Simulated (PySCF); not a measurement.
**Po⁺: excitation energy**

Po⁺ [Xe] 4f14 5d10 6s2 6p3 (4S) → Po⁺ [Xe] 4f14 5d10 6s1 6p3 6d1 (6D), as a difference of total energies. Calculation: PySCF 2.14, in aug-cc-pVQZ-DK3 (10s9p7d4f2g, 118 functions); scalar relativity by spin-free X2C-1e. The calculations carry no spin-orbit coupling.

```csv
method,excitation energy (eV)
UHF,17.955
M06-L,20.108
M06,20.179
```

Spin-orbit coupling is strong in these open shells (close to jj coupling). The scalar numbers leave it out and a first-order estimate fails, so it can dominate the gap to the real levels.

The upper state lies above the first ionisation limit.

The promoted electron is Rydberg-like, and one or two diffuse shells describe it only roughly, which tends to raise the upper state.
